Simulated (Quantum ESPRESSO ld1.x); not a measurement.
Species: Pu III. Configuration: [Rn] 5f6 (the NIST ground configuration).

Calculated with ld1.x of Quantum ESPRESSO 7.5: Dirac Kohn-Sham, revPBE, spin-unpolarised, spherical densities, point nucleus; open shells are shared between the two j in proportion to 2j + 1.

Energy parts (eV):
| part | energy |
|---|---|
| total | -807958 |
| kinetic | 1004133 |
| electron-nucleus | -2097803 |
| Hartree | 299284 |
| exchange-correlation | -13573 |

Orbitals (lengths in bohr, moments of r in powers of bohr):
| orbital | occ. | eigenvalue (eV) | <r^4> |
|---|---|---|---|
| 1s1/2 | 2 | -122119 | 1.739e-07 |
| 2s1/2 | 2 | -23001.9 | 0.00002335 |
| 2p1/2 | 2 | -22186.5 | 0.00001330 |
| 2p3/2 | 4 | -17921.6 | 0.00002606 |
| 3s1/2 | 2 | -5854.53 | 0.0008302 |
| 3p1/2 | 2 | -5485.71 | 0.0007024 |
| 3p3/2 | 4 | -4497.30 | 0.001146 |
| 3d3/2 | 4 | -3921.89 | 0.0007213 |
| 3d5/2 | 6 | -3723.96 | 0.0008287 |
| 4s1/2 | 2 | -1518.83 | 0.01667 |
| 4p1/2 | 2 | -1351.91 | 0.01691 |
| 4p3/2 | 4 | -1091.44 | 0.02630 |
| 4d3/2 | 4 | -828.260 | 0.02725 |
| 4d5/2 | 6 | -780.726 | 0.03075 |
| 4f5/2 | 6 | -434.508 | 0.03159 |
| 4f7/2 | 8 | -421.889 | 0.03348 |
| 5s1/2 | 2 | -348.762 | 0.2936 |
| 5p1/2 | 2 | -283.045 | 0.3501 |
| 5p3/2 | 4 | -219.884 | 0.5509 |
| 5d3/2 | 4 | -124.181 | 0.9199 |
| 5d5/2 | 6 | -114.803 | 1.055 |
| 5f5/2 | 2.57143 | -15.5915 | 12.46 |
| 5f7/2 | 3.42857 | -14.5585 | 14.79 |
| 6s1/2 | 2 | -62.0506 | 7.302 |
| 6p1/2 | 2 | -43.1881 | 11.99 |
| 6p3/2 | 4 | -33.2553 | 21.48 |

The highest occupied level is 5f7/2 at -14.559 eV. Summed over all electrons, <r^2> = 57.08 bohr^2, which gives a Langevin (diamagnetic) susceptibility term of -45.2 x 10^-6 cm^3/mol. The density falls to 0.001 e/bohr^3 at r = 3.77 bohr. For comparison, the ionisation energy in NIST's Atomic Spectra Database is 21.1 eV (semi-empirical). In exact Kohn-Sham theory the highest level is minus the ionisation energy, but local and semilocal functionals leave it too shallow, through self-interaction and a potential that decays too fast; potentials with the right tail come closer.

Beside tabulated values, note that spin-unpolarised runs miss the spin-polarisation part of the exchange energy of open shells.

Timing: the calculation behind this took 2 s of wall time on one thread (processor not recorded).
